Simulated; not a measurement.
All-electron atom: the phosphorus ion P0.75+ in [Ne] 3s2 3p(up 1.25, down 1) (fractional occupations, a model configuration).

All-electron calculation, scalar-relativistic Kohn-Sham, PBEsol, spin-polarised, spherical densities, point nucleus. Program: a radial shooting solver on a logarithmic mesh with Libxc functionals.

Energy parts (eV):
| part | energy |
|---|---|
| total | -9281.182 |
| kinetic | 9308.790 |
| electron-nucleus | -22051.866 |
| Hartree | 4065.567 |
| exchange-correlation | -603.673 |

Orbitals (lengths in bohr, moments of r in powers of bohr; r(max) is where P^2 peaks; r(90%) holds 90 % of the orbital's charge):
| orbital | occ. | eigenvalue (eV) | r(90%) | r(max) | <1/r> | <r^2> |
|---|---|---|---|---|---|---|
| 1s up | 1 | -2088.161 | 0.185 | 0.06772 | 14.63 | 0.01448 |
| 1s down | 1 | -2088.131 | 0.185 | 0.06772 | 14.63 | 0.01448 |
| 2s up | 1 | -181.3175 | 0.818 | 0.4193 | 2.818 | 0.3229 |
| 2s down | 1 | -181.2865 | 0.818 | 0.4194 | 2.818 | 0.3228 |
| 2p up | 3 | -132.0986 | 0.812 | 0.3541 | 2.709 | 0.2959 |
| 2p down | 3 | -132.0562 | 0.812 | 0.3541 | 2.709 | 0.2959 |
| 3s up | 1 | -20.8782 | 2.78 | 1.555 | 0.7427 | 3.915 |
| 3s down | 1 | -20.6247 | 2.78 | 1.555 | 0.7426 | 3.923 |
| 3p up | 1.25 | -11.9782 | 3.38 | 1.776 | 0.6172 | 5.611 |
| 3p down | 1 | -11.7379 | 3.40 | 1.776 | 0.6159 | 5.654 |

The highest occupied level is 3p down at -11.738 eV. Spin moment in Bohr magnetons: 0.25.

Cost: the run behind this took 0.12 s (wall time) on one thread (processor not recorded).
